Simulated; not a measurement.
Correlation energies from several functionals, in hartree. Species: Fr [Rn] 7s1; Cu+ [Ar] 3d10; Zn+ [Ar] 3d10 4s1. Method: non-relativistic Kohn-Sham, exchange-only B88, spin-polarised, spherical densities, point nucleus; computed with a radial shooting solver on a logarithmic mesh with Libxc functionals. Every spin shell is full or empty, so the densities are truly spherical. Functionals are evaluated on that one density, not self-consistently.

functional,Fr,Cu+,Zn+
PW92,-9.0757,-2.5121,-2.6056
VWN5,-9.1116,-2.5241,-2.6182
PZ,-9.0863,-2.5076,-2.6007
Wigner,-4.6652,-1.4916,-1.5230
Chachiyo,-8.9792,-2.4731,-2.5656
PBE,-5.3659,-1.3238,-1.3739
LYP,-4.7023,-1.3494,-1.3961
P86,-6.0344,-1.5001,-1.5588
PW91,-5.7534,-1.4378,-1.4928
revTPSS,-5.4076,-1.3480,-1.3974
r2SCAN,-5.4168,-1.3465,-1.3983

Cost: 3 timed runs behind this took 0.15 to 0.27 s of wall time each, on one thread (processor not recorded).
